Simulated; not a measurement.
Results of a calculation; reference values are marked as such.
Ra I, configuration [Rn] 5f1 7s1 (not the ground configuration). Level of theory: scalar-relativistic Kohn-Sham, PBE, spin-polarised, spherical densities, point nucleus; open shells are filled with parallel spins first (spin-orbit coupling, left out, can overturn this in heavy ions) (a radial shooting solver on a logarithmic mesh with Libxc functionals).

Normalised radial functions P(r) = r R(r), r in bohr:

```
   r/bohr * 5d down (the largest magnitude, 1.1, reaches the edge; | marks zero)
0.0005687                             *
0.0008151                             *
 0.001168                             *
 0.001675                             *
   0.0024                             *
  0.00344                             *
 0.004931                             *
 0.007068                             *
  0.01013                             *
  0.01452                             |*
  0.02081                             |*
  0.03007                             |  *
   0.0431                             |    *
  0.06178                             |        *
  0.08855                             |          *
   0.1269                             |       *
   0.1819                          *  |
   0.2607               *             |
   0.3737                  *          |
   0.5357                             |         *
   0.7678                             |                          *
    1.101                             |                        *
    1.577                             |           *
    2.261                             |  *
    3.241                             *
    4.645                             *
    6.658                             *
    9.543                             *
    13.68                             *
    19.61                             *
     28.1                             *
    40.28                             *
```

5d down: eigenvalue -72.183 eV, 2 radial nodes at r = 0.166, 0.461 bohr, <r> = 0.996 bohr, 90 % of the charge inside 1.46 bohr.

Time and hardware: the calculation behind this needed 1.1 s on one thread of Arm Neoverse N1. The host was shared, so the time is rough.
